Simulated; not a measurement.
`C#[C][Ti]([Cl])([Cl])[Cl]` and `[CH3][Ti]([Cl])([Cl])[Cl]` differ in one atom or group.

PBE0-D4/def2-TZVP geometries, multiplicity 1.

Scalar relativity is left out up to krypton.

```csv
property,`C#[C][Ti]([Cl])([Cl])[Cl]`
LUMO energy (ωB97M-V/def2-TZVPP) / eV,-1.55
size of the dipole moment (PBE/def2-TZVPP) / D,1.56
HOMO energy (ωB97M-V/def2-TZVPP) / eV,-10.98
HOMO energy (PBE0/def2-TZVPP) / eV,-8.80
HOMO–LUMO gap (PBE/def2-TZVPP) / eV,3.17
HOMO–LUMO gap (ωB97M-V/def2-TZVPP) / eV,9.43
```

(1) Give the same properties after the change, and the shifts. (An estimate is asked.)

## Answers

(1) The program gave:
```tsv
property	`[CH3][Ti]([Cl])([Cl])[Cl]`	shift
LUMO energy (ωB97M-V/def2-TZVPP) / eV	-0.87	0.68
size of the dipole moment (PBE/def2-TZVPP) / D	1.34	-0.22
HOMO energy (ωB97M-V/def2-TZVPP) / eV	-11.35	-0.37
HOMO energy (PBE0/def2-TZVPP) / eV	-8.94	-0.14
HOMO–LUMO gap (PBE/def2-TZVPP) / eV	3.31	0.14
HOMO–LUMO gap (ωB97M-V/def2-TZVPP) / eV	10.47	1.04
```

With PBE0 the HOMO falls by 0.14 eV and the LUMO rises by 0.54 eV, so the gap widens by about 0.68 eV. PBE moves the HOMO by 0.20 eV and ωB97M-V by -0.37 eV. The zero-point energy changes by 42.6 kJ/mol with +3 modes. Dipoles are sizes alone; their direction can turn.

Wall-clock times of runs on species here (7 to 8 atoms): PBE0-D4/def2-TZVPP single point (2 runs), 4.3 to 6.5 s each; PBE0-D4/def2-TZVP vibrational analysis (2 runs), 2.2 to 3.7 min each. They ran on 4 threads of AMD EPYC 7R43 or Arm Neoverse V1. The hosts were shared with other jobs. The program was a development build.
